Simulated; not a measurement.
**Strength of the Ge–C bond: C2H6Ge2 → GeH3(CC) + GeH3**

Species: C2H6Ge2 `[GeH3][C]#[C][GeH3]`, singlet; GeH3(CC), doublet; GeH3 `[GeH3]`, doublet. 

Shapes, held fixed at every level: PBE0-D4/def2-TZVP. Programs: an electronic-structure code. Electronic energies: no zero-point or thermal term.

(1) Estimate ΔE of this reaction.

## Answers

(1) B2PLYP/def2-TZVPP gives ΔE = +492.1 kJ/mol; the levels span +365.0 to +541.6. The median of the levels is +488.4. Hartree–Fock misses the correlation of the pair that is broken and comes out low. No measured value is set beside it here. Spin contamination: GeH3(CC) (⟨S²⟩ up to 1.14). Open shells run unrestricted unless RO is named. Relativity is left out for Ge unless named. Correlated rows may include outer-core shells of Ge, which these sets cover unevenly. Core time is wall time times threads, on shared x86 and Arm servers, and rough.

```
              level                    kind  ΔE (kJ/mol) core time (sum over the molecules)
        HF/def2-SVP            Hartree–Fock       +365.0                                  –
   SPW92/def2-TZVPP                     LDA       +541.6                              9.6 s
  PBE-D4/def2-TZVPP                     GGA       +487.5                               21 s
B3LYP-D4/def2-TZVPP           global hybrid       +485.8                               35 s
BHLYP-D4/def2-TZVPP           global hybrid       +486.5                               33 s
 PBE0-D4/def2-TZVPP           global hybrid       +489.2                               25 s
 wB97M-V/def2-TZVPP  range-separated hybrid       +501.1                              2 min
  B2PLYP/def2-TZVPP           double hybrid       +492.1                               38 s
```

Timing: 26 timed runs behind this (inputs of 4 to 10 atoms) took 0.4 to 73 s of wall time each (median 3.6 s), on 2 to 4 threads of Arm Neoverse V2 (where recorded). Of these: PBE-D4/def2-TZVPP single point (3 runs, 4 to 10 atoms), 0.7 to 5.5 s each on 2 to 4 threads; PBE0-D4/def2-TZVP vibrational analysis (2 runs, 4 to 6 atoms), 6.5 to 73 s each on 2 threads. Each time covers all that its run computed. Some hosts were shared with other jobs. The program was a development build.
